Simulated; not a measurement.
Values are calculated unless marked as measured or tabulated.
All-electron atom: Ac in [Rn] 6d1 7s1 7d1 (not the ground configuration).

Code: a radial shooting solver on a logarithmic mesh with Libxc functionals. Model: scalar-relativistic Kohn-Sham, B86b exchange with PBE correlation, spin-polarised, spherical densities, point nucleus; open shells are filled with parallel spins first (spin-orbit coupling, left out, can overturn this in heavy ions).

Energy parts (eV):
| part | energy |
|---|---|
| total | -699478.78 |
| kinetic | 812801.94 |
| electron-nucleus | -1762062.85 |
| Hartree | 261928.11 |
| exchange-correlation | -12145.97 |

Orbitals (lengths in bohr, moments of r in powers of bohr; r(max) is where P^2 peaks; r(90%) holds 90 % of the orbital's charge):
orbital  occ.  eigenvalue (eV)      <r>      <r^2>  r(90%)    r(max)
1s up       1        -107135.9  0.01431  0.0002866  0.0264  0.008602
1s down     1        -107135.9  0.01431  0.0002866  0.0264  0.008602
2s up       1        -19780.30  0.06016   0.004303  0.0938   0.05075
2s down     1        -19780.29  0.06016   0.004303  0.0938   0.05075
2p up       3        -16601.90  0.05562   0.003791  0.0909   0.04303
2p down     3        -16601.89  0.05562   0.003791  0.0909   0.04303
3s up       1        -4934.963   0.1552    0.02758   0.228    0.1434
3s down     1        -4934.954   0.1552    0.02757   0.228    0.1434
3p up       3        -4045.298   0.1588    0.02926   0.238    0.1455
3p down     3        -4045.289   0.1588    0.02926   0.238    0.1455
3d up       5        -3236.257   0.1442    0.02431   0.223    0.1188
3d down     5        -3236.244   0.1442    0.02431   0.223    0.1188
4s up       1        -1228.675   0.3376     0.1285   0.483    0.3202
4s down     1        -1228.658   0.3376     0.1285   0.483    0.3202
4p up       3        -937.8404   0.3625     0.1491   0.524    0.3408
4p down     3        -937.8241   0.3625     0.1491   0.524    0.3408
4d up       5        -632.4455   0.3773     0.1639   0.559    0.3445
4d down     5        -632.4263   0.3773     0.1639   0.559    0.3445
4f up       7        -303.9182   0.3787     0.1688   0.590    0.3020
4f down     7        -303.8975   0.3787     0.1688   0.590    0.3021
5s up       1        -265.9594   0.7139     0.5695    1.01    0.6738
5s down     1        -265.9064   0.7139     0.5695    1.01    0.6738
5p up       3        -178.3047   0.8046     0.7265    1.15    0.7486
5p down     3        -178.2508   0.8046     0.7265    1.15    0.7486
5d up       5         -83.2851   0.9607      1.050    1.40    0.8567
5d down     5         -83.2235   0.9604      1.049    1.40    0.8567
6s up       1         -43.8061    1.602      2.869    2.28     1.463
6s down     1         -43.5537    1.595      2.841    2.27     1.461
6p up       3         -23.4405    1.979      4.407    2.86     1.754
6p down     3         -22.9299    1.959      4.311    2.82     1.745
7s up       1          -6.5881    3.996      17.87    5.72     3.576
6d up       1          -5.3021    3.211      11.94    4.87     2.600
7s down     0          -5.2777    3.949      17.46    5.65     3.545
6d down     0          -4.1982    3.123      11.28    4.72     2.535
7d up       1          -0.7944    11.56      147.7    16.3     10.82

The highest occupied level is 7d up at -0.794 eV. The configuration is held as typed, so some empty levels lie below it. Summed over all electrons, <r^2> = 231.0 bohr^2, which gives a Langevin (diamagnetic) susceptibility term of -183 x 10^-6 cm^3/mol. The density falls to 0.001 e/bohr^3 at r = 4.94 bohr.

The calculation behind this took 0.52 s (wall time) on one thread (processor not recorded).
